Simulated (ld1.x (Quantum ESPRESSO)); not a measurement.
## How hard is this Lu TM potential?

| Item | Value |
| --- | --- |
| Element | lutetium (Lu) |
| Generator | ld1.x (Quantum ESPRESSO) 7.5 |
| Type | norm-conserving Troullier–Martins (Kleinman–Bylander form) |
| Functional | PBE |
| Relativity | scalar-relativistic |
| Frozen core | [Kr] 4d10 |
| Valence charge | 25 |
| Reference configuration | 4f13.5 5s2 5p6 5d1.5 6s2 6p0 |
| Partial waves | 5s (bound): rc 1.25 bohr; 5p (bound): rc 1.75 bohr; 5d (bound): rc 2.10 bohr; 4f (bound): rc 1.05 bohr |
| Local potential | all-electron potential smoothed inside 1.15 bohr (lloc = -2) |
| Core correction | none |

Occupied shells without a wave of their own: 6s. They enter only through the test configuration that unscreens the potential.

The pseudo-atom Hamiltonian at the reference potential is diagonalised in spherical Bessel functions j_l(qr) that vanish at 20 bohr, with q² up to the cutoff. All-electron valence levels (Ry): 5s -4.6409, 6s -0.3569, 5p -2.4472, 6p -0.1013, 5d -0.1678, 4f -0.9653.

**Question.** How do the lowest levels (Ry) of each channel move with the cutoff, and are there ghosts?

**Answer.**

```json
{"cutoff (Ry)": "8", "s #1": "-4.0508", "s #2": "-0.3337", "s #3": "-0.0011", "p #1": "-2.1490", "p #2": "-0.0809", "p #3": "0.0502", "d #1": "-0.0667", "d #2": "0.0602", "f #1": "0.1000", "Σ f·Δε (mRy)": "17563.2"}
{"cutoff (Ry)": "25", "s #1": "-4.4888", "s #2": "-0.3551", "s #3": "-0.0035", "p #1": "-2.4372", "p #2": "-0.1031", "p #3": "0.0439", "d #1": "-0.1670", "d #2": "0.0520", "f #1": "0.1000", "Σ f·Δε (mRy)": "14765.4"}
{"cutoff (Ry)": "50", "s #1": "-4.6067", "s #2": "-0.3631", "s #3": "-0.0044", "p #1": "-2.4468", "p #2": "-0.1031", "p #3": "0.0438", "d #1": "-0.1678", "d #2": "0.0520", "f #1": "0.1000", "Σ f·Δε (mRy)": "14454.6"}
{"cutoff (Ry)": "100", "s #1": "-4.6392", "s #2": "-0.3682", "s #3": "-0.0050", "p #1": "-2.4472", "p #2": "-0.1032", "p #3": "0.0438", "d #1": "-0.1678", "d #2": "0.0520", "f #1": "0.1000", "Σ f·Δε (mRy)": "14377.0"}
{"cutoff (Ry)": "180", "s #1": "-4.6409", "s #2": "-0.3684", "s #3": "-0.0051", "p #1": "-2.4472", "p #2": "-0.1032", "p #3": "0.0438", "d #1": "-0.1678", "d #2": "0.0520", "f #1": "0.0835", "Σ f·Δε (mRy)": "14150.0"}
{"cutoff (Ry)": "400", "s #1": "-4.6410", "s #2": "-0.3684", "s #3": "-0.0051", "p #1": "-2.4472", "p #2": "-0.1032", "p #3": "0.0438", "d #1": "-0.1678", "d #2": "0.0520", "f #1": "-0.9647", "Σ f·Δε (mRy)": "0.0"}
```

Result: no extra level below or beside the all-electron valence levels (s, p, d, f tested); 10 mRy is reached at over 300 Ry and 1 mRy at over 300 Ry.

Its largest configuration-test error is -1017 meV.

Time and hardware: the run behind this took 2 s (wall time) on one thread (processor not recorded).
